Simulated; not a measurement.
# Energy profile

The step: CH₈Si₂ ([CH3][SiH2][SiH3]) + HCl → CH₅ClSi ([CH3][SiH2][Cl]) + SiH₄; bonds formed: Si1–Cl7, Si2–H6; bonds broken: Si1–Si2, H6–Cl7 (atoms numbered as in the saddle structure below).

Si1  (-0.812, 0.209, -0.018)
Si2  (0.821, -1.479, 1.008)
H3  (-1.205, -1.171, -0.492)
H4  (-1.904, 0.626, 0.878)
C5  (-0.348, 1.162, -1.537)
H6  (0.532, 0.235, 1.043)
Cl7  (0.622, 1.961, 1.369)
H8  (1.964, -1.254, 1.926)
H9  (-0.220, -2.319, 1.642)
H10  (1.282, -2.019, -0.292)
H11  (-0.473, 2.231, -1.364)
H12  (-0.961, 0.833, -2.381)
H13  (0.701, 0.985, -1.781)
(Å)

Electronic energies by CCSD(T) at an estimated basis limit (MP2 extrapolated from triple and quadruple zeta, plus CCSD(T) − MP2 in triple zeta), on PBE0-D4/def2-TZVP structures; CH9ClSi2, closed shell; no counterpoise correction. Computed with an electronic-structure code (basis: def2-TZVPP and def2-QZVPP); correlated methods freeze the cores. Extrapolation: Hartree–Fock as exp(−7.88 √X), correlation as X^−2.97.

Task: Give the profile in kJ/mol, counted from the separated reactants. (An estimate is asked for; the value comes from the calculation.)

Result: Computed:
```tsv
point	kJ/mol
separated: CH8Si2 (linked as [CH3][SiH2][SiH3]; Si1, Si2, H3, H4, C5, H8, H9, H10, H11, H12, H13; singlet) + HCl (H6, Cl7; singlet)	0.0
start structure	-8.0
saddle	143.3
end structure	-108.6
separated: CH5ClSi (linked as [CH3][SiH2][Cl]; Si1, H3, H4, C5, Cl7, H11, H12, H13; singlet) + SiH4 (Si2, H6, H8, H9, H10; singlet)	-102.5
```

No T1 diagnostic of these runs exceeds 0.013.

For scale, one of the runs: CCSD(T)/def2-TZVPP, 283 basis functions, launched by `dft run in.yaml --threads 8 --pin off --events-out ev --progress --plain --max-ram 19148MiB`. Hardware: 8 CPU threads of an Intel Xeon Platinum 8259CL, shared host. Wall time 54 s; peak host memory 7.6 GiB.
